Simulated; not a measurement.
A set of 12 reactions (group exchange), with CCSD(T)/CBS values in kJ/mol:

| reaction | ΔE |
| --- | --- |
| `FC[SiH](F)[SiH3]` + SiH₄ → `FC[SiH]([SiH3])[SiH3]` + H–F | 115.2 |
| `C=N[SiH](O)S` + `O=CCS` → `O=C[SiH](O)S` + `C=NCS` | 103.6 |
| `CNB[SiH2]O` + SiH₄ → `CNB[SiH3]` + `O[SiH3]` | -6.9 |
| `FC[SiH](F)[SiH3]` + `BOCO` → `OCOB[SiH3]` + `FC[SiH2]F` | 17.6 |
| `CC(Cl)[SiH2]O` + `C[SiH](Cl)CF` → `C[SiH](Cl)[SiH2]O` + `CC(Cl)CF` | 11.4 |
| `C[SiH](F)I` + `CC` → `CC[SiH](C)F` + HI | 96.1 |
| `FC[CH2][InH][SH]` + `CC` → `C[CH2][InH][SH]` + `CCF` | 14.1 |
| `CNB[SiH2]O` + GeH₄ → `O[SiH2][BH][GeH3]` + CH₃NH₂ | 158.0 |
| `CCC(=O)CC(C)=O` + BH₃ → `BCC(C)=O` + `CCC=O` | -20.1 |
| `[SiH3]CS[SiH3]` + `C[SiH2]C=O` → `C[SiH2]C(=O)[SiH3]` + `[SiH3]CS` | 72.9 |
| `C[O][Al]([CH3])[SiH3]` + `OCCCO` → `[CH3][Al]([SiH3])[CH2]O` + `COCCO` | 192.3 |
| `CNB[SiH2]O` + CH₄ → `CB[SiH2]O` + CH₃NH₂ | 161.2 |

Computed with an electronic-structure code on PBE0-D4/def2-TZVP structures; ΔE is electronic, products minus reactants. CCSD(T)/CBS adds triple-zeta CCSD(T) − MP2 to the extrapolated MP2 energy (def2 sets, frozen cores). This one scheme is used for every species. Functionals use def2-TZVPP. B3LYP here is the variant with VWN-RPA as its local correlation; programs differ in this. Elements past krypton have def2 core potentials. For Ge, I, In outer-core shells are correlated without core-valence functions, which leaves a few kJ/mol of doubt a bond. Scalar relativity is left out up to krypton. One conformer a species, not always the lowest. Close contacts that the SMILES don't draw, and that count in the energies: In···F 2.64 Å in `FC[CH2][InH][SH]`.

(1) Give the mean, mean absolute and largest difference (level minus CCSD(T)/CBS, kJ/mol) for: PBE-D4, PBE0-D4, B3LYP-D4, ωB97X-V, B2PLYP, PBE0, HF/def2-TZVPP, SCS-MP2/def2-TZVPP, CCSD(T)/def2-TZVPP, HF/def2-QZVPP, SCS-MP2/def2-QZVPP, HF/CBS(def2), MP2/CBS(def2), CCSD/CBS(def2). (An estimate is asked.)

The largest T1 diagnostic in the set is 0.015, for `C[SiH2]C(=O)[SiH3]` (customary mark 0.02).

CCSD(T)/CBS is a level of theory with its own doubt, and the functionals carry their triple-zeta basis error, so these figures describe this set and don't rank the functionals.

Results:

(1) The program gave:
```json
{"level": "PBE-D4", "mean": "-4.4", "mean absolute": "6.1", "largest": "-19.1"}
{"level": "PBE0-D4", "mean": "-2.9", "mean absolute": "3.9", "largest": "-15.3"}
{"level": "B3LYP-D4", "mean": "0.4", "mean absolute": "3.0", "largest": "7.3"}
{"level": "ωB97X-V", "mean": "-0.2", "mean absolute": "2.6", "largest": "6.7"}
{"level": "B2PLYP", "mean": "2.0", "mean absolute": "3.3", "largest": "14.4"}
{"level": "PBE0", "mean": "-2.9", "mean absolute": "4.3", "largest": "-9.2"}
{"level": "HF/def2-TZVPP", "mean": "3.7", "mean absolute": "6.9", "largest": "39.2"}
{"level": "SCS-MP2/def2-TZVPP", "mean": "2.8", "mean absolute": "3.5", "largest": "13.4"}
{"level": "CCSD(T)/def2-TZVPP", "mean": "-0.4", "mean absolute": "2.1", "largest": "-7.9"}
{"level": "HF/def2-QZVPP", "mean": "4.0", "mean absolute": "7.4", "largest": "41.6"}
{"level": "SCS-MP2/def2-QZVPP", "mean": "3.2", "mean absolute": "3.4", "largest": "13.4"}
{"level": "HF/CBS(def2)", "mean": "4.1", "mean absolute": "7.5", "largest": "42.0"}
{"level": "MP2/CBS(def2)", "mean": "3.7", "mean absolute": "3.9", "largest": "9.4"}
{"level": "CCSD/CBS(def2)", "mean": "0.1", "mean absolute": "1.6", "largest": "5.4"}
```

Wall-clock times of runs on species here (2 to 18 atoms): PBE-D4/def2-TZVPP single point (42 runs), 0.2 to 9 s each on 2 to 4 threads, plus one NVIDIA H100 GPU for 2 of the runs; B3LYP-D4/def2-TZVPP single point (42 runs), 0.25 to 8 s each on 2 to 4 threads, plus one NVIDIA H100 GPU for 2 of the runs; CCSD(T)/def2-QZVPP single point (7 runs), 0.75 s to 4.8 min each on 2 threads; MP2/def2-QZVPP single point (35 runs), 4.3 to 46 s each on 2 to 4 threads, plus one NVIDIA H100 GPU for 3 of the runs; PBE0-D4/def2-TZVP relaxation (42 runs), 0.76 s to 2.7 min each on 2 to 4 threads, plus one NVIDIA H100 GPU for 3 of the runs; PBE0-D4/def2-TZVP vibrational analysis (35 runs), 1.2 s to 4.8 min each on 2 to 4 threads. They ran on various AMD EPYC, Arm Neoverse and Intel Xeon processors (where recorded). Some hosts and some GPUs were shared, and the program was a development build.
